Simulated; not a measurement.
Results of a calculation; reference values are marked as such.
Species: Pb II. Configuration: [Hg] 6p0.75 5f0.25 (fractional occupations, a model configuration).

Code: a radial shooting solver on a logarithmic mesh with Libxc functionals. Model: scalar-relativistic Kohn-Sham, RPBE, spin-polarised, spherical densities, point nucleus; open shells are filled with parallel spins first (spin-orbit coupling, left out, can overturn this in heavy ions).

Energy parts (hartree):
total: -20882.1723
kinetic: 23611.9762
electron-nucleus: -52119.9629
Hartree: 8012.5525
exchange-correlation: -386.7382

Orbitals (lengths in bohr, moments of r in powers of bohr; r(max) is where P^2 peaks; r(90%) holds 90 % of the orbital's charge):
orbital  occ.  eigenvalue (hartree)       <r^4>    r(max)  r(90%)      <r^2>
1s up       1             -3239.475   3.529e-07  0.009836  0.0294  0.0003570
1s down     1             -3239.475   3.529e-07  0.009836  0.0294  0.0003570
2s up       1             -579.6876  0.00005095   0.05713   0.105   0.005417
2s down     1             -579.6875  0.00005095   0.05713   0.105   0.005417
2p up       3             -497.1423  0.00004235   0.04761   0.100   0.004618
2p down     3             -497.1421  0.00004235   0.04761   0.100   0.004618
3s up       1             -139.4115    0.001828    0.1611   0.256    0.03484
3s down     1             -139.4113    0.001828    0.1611   0.256    0.03484
3p up       3             -115.7494    0.002043    0.1613   0.264    0.03612
3p down     3             -115.7492    0.002043    0.1613   0.264    0.03612
3d up       5             -91.65697    0.001568    0.1314   0.248    0.02993
3d down     5             -91.65682    0.001568    0.1314   0.248    0.02993
4s up       1             -31.82569     0.03991    0.3622   0.550     0.1665
4s down     1             -31.82542     0.03990    0.3622   0.550     0.1665
4p up       3             -24.07366     0.05369    0.3824   0.594     0.1909
4p down     3             -24.07336     0.05368    0.3824   0.594     0.1909
4d up       5             -15.11138     0.07222    0.3884   0.641     0.2143
4d down     5             -15.11104     0.07221    0.3884   0.641     0.2143
5s up       1              -5.63109      0.9590    0.7890    1.22     0.8165
5s down     1              -5.63041      0.9588    0.7890    1.22     0.8165
4f up       7              -5.21689      0.1191    0.3499   0.720     0.2467
4f down     7              -5.21649      0.1191    0.3499   0.720     0.2467
5p up       3              -3.48891       1.729    0.8822    1.41      1.078
5p down     3              -3.48830       1.725    0.8822    1.41      1.077
5d up       5              -1.11327       6.673     1.072    1.97      1.967
5d down     5              -1.10944       6.505     1.072    1.96      1.947
6s up       1              -0.75847       47.93     1.944    3.24      5.613
6s down     1              -0.73812       47.83     1.930    3.25      5.593
6p up    0.75              -0.40773       160.0     2.493    4.40      10.01
5f up    0.25              -0.06767       25690     9.995    15.8      131.4

The highest occupied level is 5f up at -1.841 eV. Spin moment in Bohr magnetons: 1. The density falls to 0.001 e/bohr^3 at r = 4.11 bohr.

Empty levels of this run are not shown, since the potential may be unsettled where no density lies.

Cost: the run behind this took 0.43 s of wall time on one thread (processor not recorded).
